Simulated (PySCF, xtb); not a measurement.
Si(F)(Me)2(NH2) (C2H8FNSi), SMILES F[Si](C)(N)C. Atoms are numbered in the order given.

```xyz
13

C     -0.5704    -0.8003    -1.5654
Si     0.0157     0.0234     0.0000
C     -0.5704    -0.8003     1.5654
N     -0.4819     1.6706     0.0000
F      1.6563    -0.1162     0.0000
H     -1.6705    -0.8090    -1.6183
H     -0.1895    -0.2745    -2.4560
H     -0.2124    -1.8409    -1.6158
H     -0.1895    -0.2745     2.4560
H     -1.6705    -0.8090     1.6183
H     -0.2124    -1.8409     1.6158
H     -0.3810     2.2381     0.8350
H     -0.3810     2.2381    -0.8350
```

Geometry: ωB97X-D3(BJ)/def2-SVP. The structure was generated by enumeration, and PubChem lists no compound with its InChIKey, so it may never have been made. One conformer was computed; it need not be the lowest.

Calculation: PySCF with C-PCM-B3LYP/def2-SVP.

The values are the electrostatic part of the solvation free energy, E(continuum) − E(gas) at the gas-phase geometry, in a cavity of scaled van der Waals radii (PySCF's table); cavitation and dispersion terms are not included. In vacuum the orbital gap is 8.25 eV. The dipole moment in vacuum is 1.66 D.

```
solvent           ε  ΔG(elec) (kcal/mol)  dipole (D)  gap (eV)
------------  -----  -------------------  ----------  --------
water         78.36                 -4.9        1.98      8.42
diethylether   4.24                 -3.7        1.89      8.39
toluene        2.37                  [?]         [?]       [?]
```

Question: Some entries are withheld; supply them. (The exact figures need the calculation; the answer reports its results.)

Answer: 
- toluene, ΔG(elec) (kcal/mol): -2.8
- toluene, dipole (D): 1.83
- toluene, gap (eV): 8.36

For comparison, GFN2-xTB/ALPB(water) (xtb, at the GFN2-xTB geometry, all terms of that model) gives -3.7 kcal/mol.
